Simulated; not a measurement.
Reaction (ligand exchange at the Si–Br bond): `Cl[SiH2]Br` + `C[SiH](N)Cl` → `C[SiH](Cl)N[SiH2]Cl` + HBr

Isolated molecules relaxed with PBE0-D4/def2-TZVP; ΔE leaves out vibrations. CCSD(T)/CBS adds triple-zeta CCSD(T) − MP2 to the extrapolated MP2 energy (def2 sets, frozen cores). DFT in def2-TZVPP. B3LYP here is the variant with VWN-RPA as its local correlation; programs differ in this. For Br outer-core shells are correlated without core-valence functions, which leaves a few kJ/mol of doubt a bond. Scalar relativity is left out up to krypton. Each species was taken in one conformer, which may not be the lowest.

```json
{"level": "B3LYP", "ΔE (kcal/mol)": "7.2"}
{"level": "SCS-MP2/def2-QZVPP", "ΔE (kcal/mol)": "5.5"}
```

Question: What does CCSD(T)/CBS give? (Best estimate.)

Answer: The calculation gave: +5.6 kcal/mol. The listed levels differ from it by 1.6, -0.1 kcal/mol.

Largest T1 diagnostic among the species: 0.010.

In def2-TZVPP, CCSD(T) changes the Hartree–Fock value by −2.6 kcal/mol (the triples alone add −0.3 kcal/mol) and MP2 changes it by −1.8 kcal/mol. The D4 term adds −2.6 kcal/mol with B3LYP and −1.6 kcal/mol with PBE0; it sums over pairs of atoms, weighted by their polarisabilities, and B3LYP, whose exchange is more repulsive, gets the larger term.

CCSD(T)/CBS has its own doubt, a few kJ/mol and more with outer-core shells, so smaller differences from it don't rank the levels.

Wall times of runs on species here (2 to 13 atoms): PBE0-D4/def2-TZVPP single point (4 runs), 0.5 to 3.4 s each on 2 threads, plus one NVIDIA H100 GPU for one of the runs; PBE0-D4/def2-TZVP vibrational analysis (3 runs), 3.5 to 95 s each on 2 threads, plus one NVIDIA H100 GPU for one of the runs. The processor was AMD EPYC 7R13 (where recorded). Some hosts and some GPUs were shared with other jobs. The program was a development build.
